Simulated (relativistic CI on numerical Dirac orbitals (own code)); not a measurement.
**Hyperfine structure of Th42+, mass number 229**

Computed by Dirac-Coulomb-Breit CI, orbitals from a KLI potential per configuration, a model potential for QED, unscaled Slater integrals (own radial code, finite nucleus).

Configuration list (outside the closed core [Ar] 3d10): 4s2.4p6.4d10.4f2, 4s2.4p6.4d9.4f3, 4s2.4p6.4d10.4f.5s, 4s2.4p5.4d10.4f3, 4s2.4p6.4d10.4f.5p, 4s2.4p6.4d10.5s2, 4s.4p6.4d10.4f3, 4s2.4p6.4d10.5s.5p, 4s2.4p6.4d10.4f.5d, 4s2.4p6.4d9.4f2.5s, 4s2.4p6.4d10.5p2, 4s2.4p6.4d10.5s.5d, 4s2.4p6.4d9.4f.5s2, 4s2.4p6.4d10.4f.5f, 4s2.4p6.4d9.4f2.5p, 4s2.4p6.4d10.5p.5d. Levels of other configurations are missing.

Nuclear spin I = 5/2, μ = 0.46 μN, Q = 3.11 b (tables of Stone and Pyykkö). The electronic factors are computed for point nuclear moments, without core polarisation or the Bohr-Weisskopf and QED corrections.

```tsv
Level	E (cm⁻¹)	A (MHz)	B (MHz)
4s2.4p6.4d10.4f2 3H_4	0.0	2088	31900
4s2.4p6.4d10.4f2 3F_2	34167.2	2116	-17000
4s2.4p6.4d10.4f2 3H_5	99863.3	1484	37500
4s2.4p6.4d10.4f2 3F_3	120552.1	1316	-11300
4s2.4p6.4d10.4f2 3H_6	157219.8	1400	60100
4s2.4p6.4d10.4f2 3P_1	194630.5	-105	12500
4s2.4p6.4d10.4f2 3F_4	226906.4	1114	-4080
4s2.4p6.4d10.4f2 1I_6	232301.6	1228	64800
```

Levels with J = 0, under 50 % of one LS term, or S terms without an open s electron are left out. Small factors come from cancelling terms and can be off by tens of per cent or more.

At this charge energies of transitions that change n are usually good to better than 1 %, and those within a shell (Δn = 0) to a few per cent.

**Question.** Give the hyperfine levels of 4s2.4p6.4d10.4f2 3H_4 relative to its centre of gravity.

**Answer.** With K = F(F + 1) − I(I + 1) − J(J + 1), E = AK/2 + B[¾K(K + 1) − I(I + 1)J(J + 1)]/[2I(2I − 1)J(2J − 1)]: F = 3/2: -10430, F = 5/2: -14610, F = 7/2: -16880, F = 9/2: -13640, F = 11/2: -272, F = 13/2: 28860 MHz.

LS names give the leading component of a level, which can be under half, so a name can repeat, a term be missing and a line seem to break the LS rules.

Time and hardware: the run behind this took 2.6 s of wall time on one thread (processor not recorded).
